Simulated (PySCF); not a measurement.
AlCl₂H₄N, neutral, multiplicity 1.

```xyz
8

Al     0.6446    -0.1217     0.0000
H      2.1886    -0.4610     0.0000
Cl    -0.2071     0.6543     1.8026
Cl    -0.2071     0.6543    -1.8026
N     -0.2961    -1.9278     0.0000
H     -0.8935    -1.9882     0.8278
H      0.3339    -2.7316     0.0000
H     -0.8935    -1.9882    -0.8278
```
Charge 0, spin multiplicity 1.

Coordinates come from a PBE0-D3(BJ)/def2-SVP optimisation.

Computed with PBE0/pcSseg-1 (PySCF). Non-relativistic, no solvent.

### Question
Give the absolute GIAO shielding of each atom: isotropic value and principal components (ppm). (Estimate from the structure and the level; the computed values follow.)

### Answer

```tsv
atom	σ(iso)	σ11	σ22	σ33	span
Al1	441.8	383.8	457.2	484.3	100.5
H2	27.1	23.7	24.3	33.2	9.5
Cl3	944.1	868.6	918.4	1045.2	176.6
Cl4	944.1	868.6	918.4	1045.2	176.6
N5	220.2	207.1	223.9	229.6	22.5
H6	29.0	22.4	27.1	37.6	15.2
H7	29.1	23.7	24.1	39.5	15.8
H8	29.0	22.4	27.1	37.6	15.2
```
